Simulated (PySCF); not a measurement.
Intended: Al (SMILES [Al-]), charge -1, triplet (in this run its highest filled SCF level lies above zero, so its values depend strongly on the basis, on diffuse functions most of all), HF/def2-SVP in PySCF.

The PySCF input:
```python
from pyscf import gto, scf

mol = gto.M(
    atom='''
Al    0.000000    0.000000    0.000000
''',
    basis='def2-svp',
    spin=2,
    verbose=4,
)

mf = scf.UHF(mol)
mf.kernel()
mf.analyze()
```

Output, abridged:

```
Traceback (most recent call last):
  File "input.py", line 3, in <module>
  File "site-packages/pyscf/gto/mole.py", line 119, in M
  File "site-packages/pyscf/gto/mole.py", line 2604, in build
  File "site-packages/pyscf/gto/mole.py", line 2392, in nelec
RuntimeError: Electron number 13 and spin 2 are not consistent
Note mol.spin = 2S = Nalpha - Nbeta, not 2S+1
```

**Question.** Find the mistake and give the fix.

**Answer.** The charge was left out. The program stops before any SCF cycle: `RuntimeError: Electron number 13 and spin 2 are not consistent`. Mend: charge=-1.
```diff
     basis='def2-svp',
+    charge=-1,
     spin=2,
```
The mended run converges to -241.77231 Eh.
